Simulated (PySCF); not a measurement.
The aim was a calculation of C2H4, triplet, at a GFN2-xTB geometry (a higher spin typed on purpose: for a closed-shell molecule this is an excited state) with PBE0/6-31+G*, IEF-PCM(water) in PySCF.

Here is a job for PySCF.
```python
from pyscf import gto, scf, dft, solvent

mol = gto.Mole()
mol.atom = '''
    C    -0.70673705   -0.05196971    0.00422104
    C     0.70673705    0.05196971   -0.00422104
    H    -1.31272481    0.44496456    0.74786900
    H    -1.24231042   -0.63284834   -0.73260885
    H     1.33501327   -0.64408094    0.53239763
    H     1.22002196    0.83196473   -0.54765778
'''
mol.basis = '6-31+g*'
mol.spin = 2
mol.verbose = 4
mol.build()

mf = dft.UKS(mol)
mf.xc = 'pbe0'
mf = mf.PCM()
mf.with_solvent.method = 'IEFPCM-SMD'
mf.with_solvent.eps = 78.3553
mf.kernel()
```

It wrote (shortened):

```
DIIS = <class 'pyscf.scf.diis.CDIIS'>
diis_start_cycle = 1
diis_space = 8
diis_damp = 0
SCF conv_tol = 1e-09
SCF conv_tol_grad = None
SCF max_cycles = 50
direct_scf = True
direct_scf_tol = 1e-13
number electrons alpha = 9  beta = 7
XC library pyscf.dft.libxc version 7.1.2
    S. Lehtola, C. Steigemann, M. J. T. Oliveira, and M. A. L. Marques,  SoftwareX 7, 1–5 (2018)
XC functionals = pbe0
    C. Adamo and V. Barone,  J. Chem. Phys. 110, 6158 (1999)
    M. Ernzerhof and G. E. Scuseria,  J. Chem. Phys. 110, 5029 (1999)
radial grids:
    Treutler-Ahlrichs [JCP 102, 346 (1995); DOI:10.1063/1.469408] (M4) radial grids

becke partition: Becke, JCP 88, 2547 (1988); DOI:10.1063/1.454033
pruning grids: <function nwchem_prune>
grids dens level: 3
symmetrized grids: False
atomic radii adjust function: <function treutler_atomic_radii_adjust>
small_rho_cutoff = 0
******** <class 'pyscf.solvent.pcm.PCM'> (In testing) ********

WARN: PCM is an experimental feature. It is still in testing.
Features and APIs may be changed in the future.

lebedev_order = 29 (302 grids per sphere)
eps = 78.3553
frozen = False
Set gradient conv threshold to 3.16228e-05
tot grids = 67472
Traceback (most recent call last):
  File "input.py", line 22, in <module>
  File "<string>", line 2, in kernel
  File "site-packages/pyscf/scf/hf.py", line 2099, in scf
  File "site-packages/pyscf/scf/hf.py", line 132, in kernel
  File "site-packages/pyscf/solvent/_attach_solvent.py", line 88, in get_veff
  File "site-packages/pyscf/solvent/ddcosmo.py", line 764, in kernel
  File "site-packages/pyscf/solvent/pcm.py", line 470, in _get_vind
  File "site-packages/pyscf/solvent/pcm.py", line 445, in build
RuntimeError: Unknown implicit solvent model: IEFPCM-SMD
```

Problem. What went wrong, and how is it mended?

Solution. The model's name is misspelt. The program stops before any SCF cycle: `RuntimeError: Unknown implicit solvent model: IEFPCM-SMD`. Mend: 'IEF-PCM'.
```diff
 mf = mf.PCM()
-mf.with_solvent.method = 'IEFPCM-SMD'
+mf.with_solvent.method = 'IEF-PCM'
 mf.with_solvent.eps = 78.3553
```
The mended run converges to -78.38679 Eh.
